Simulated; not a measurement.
Calculated with an electronic-structure code (gas phase, PBE0-D4/def2-TZVP geometries, no zero-point term in ΔE). CCSD(T)/CBS is the MP2 limit (def2-TZVPP, def2-QZVPP) plus CCSD(T) − MP2 in def2-TZVPP, frozen cores. Functionals use def2-TZVPP. For Se outer-core shells are correlated without core-valence functions, which leaves a few kJ/mol of doubt a bond. Scalar relativity is left out up to krypton. One conformer a species, not always the lowest.

`BCC(B)O` + `F[SiH2][SeH]` → `B[Se][SiH2]F` + `BCCO`  (ligand exchange at a B–C bond)

`BCC(B)O`:

Z-matrix (Å, degrees):
```
C
C 1 1.555
B 1 1.551 2 116.5
H 1 1.108 2 109.9 3 116.6
H 1 1.097 2 112.3 3 -128.0
O 2 1.412 1 111.5 3 -50.4
B 2 1.549 1 100.5 3 -170.2
H 2 1.100 1 107.4 3 71.4
H 3 1.201 1 122.6 2 9.8
H 3 1.196 1 119.6 2 -171.4
H 6 0.962 2 108.1 1 60.0
H 7 1.197 2 119.0 1 -75.6
H 7 1.195 2 120.2 1 97.7
```

`F[SiH2][SeH]`:

```xyz
6

F     0.077   -0.318    1.775
Si   -0.094   -0.518    0.199
Se   -0.670    1.397   -0.848
H     1.199   -1.025   -0.309
H    -1.212   -1.459   -0.025
H     0.701    1.923   -0.792
```

`B[Se][SiH2]F`:

Z-matrix (Å, degrees):
```
Si
Se 1 2.276
F 1 1.597 2 110.1
H 1 1.478 2 109.8 3 -118.8
H 1 1.480 2 108.3 3 117.5
B 2 1.915 1 97.3 3 86.3
H 6 1.191 2 116.4 1 -178.9
H 6 1.191 2 120.8 1 1.5
```

`BCCO`:

Z-matrix (Å, degrees):
```
C
C 1 1.515
B 1 1.550 2 117.8
H 1 1.099 2 111.5 3 -130.0
H 1 1.107 2 108.9 3 116.3
O 2 1.413 1 113.7 3 -169.3
H 2 1.092 1 109.9 3 -51.2
H 2 1.099 1 109.9 3 66.1
H 3 1.199 1 121.5 2 13.5
H 3 1.197 1 120.0 2 -169.4
H 6 0.961 2 108.3 1 -59.4
```

```json
{"level": "r2SCAN-D4", "ΔE (kJ/mol)": "-89.1"}
{"level": "ωB97X-V", "ΔE (kJ/mol)": "-86.2"}
{"level": "PBE", "ΔE (kJ/mol)": "-90.6"}
{"level": "r2SCAN", "ΔE (kJ/mol)": "-89.4"}
{"level": "SCS-MP2/def2-TZVPP", "ΔE (kJ/mol)": "-93.7"}
{"level": "HF/def2-QZVPP", "ΔE (kJ/mol)": "-90.5"}
{"level": "MP2/def2-QZVPP", "ΔE (kJ/mol)": "-95.3"}
{"level": "HF/CBS(def2)", "ΔE (kJ/mol)": "-90.4"}
```

(1) What does CCSD(T)/CBS give? (An estimate is asked.)

Largest T1 diagnostic among the species: 0.013.

Answers

(1) Computed: -92.1 kJ/mol. The listed levels differ from it by 3.0, 5.9, 1.5, 2.7, -1.6, 1.6, -3.2, 1.7 kJ/mol.

CCSD(T)/CBS has its own doubt, a few kJ/mol and more with outer-core shells, so smaller differences from it don't rank the levels.

Wall times of runs on species here (6 to 13 atoms): PBE0-D4/def2-TZVPP single point (4 runs), 1.2 to 4.2 s each on 2 to 4 threads; r2SCAN-D4/def2-TZVPP single point (4 runs), 1.6 to 7.5 s each on 2 to 4 threads; wB97X-V/def2-TZVPP single point (4 runs), 2.8 to 10 s each on 2 to 4 threads; PBE0-D4/def2-TZVP relaxation (4 runs), 23 to 81 s each on 2 to 4 threads; CCSD(T)/def2-TZVPP single point (4 runs), 29 s to 2 min each on 2 to 4 threads; PBE0-D4/def2-TZVP vibrational analysis (2 runs), 74 to 82 s each on 2 threads. They ran on various Arm Neoverse and Intel Xeon processors (where recorded). Some hosts were shared, so the times are rough. The program was a development build.
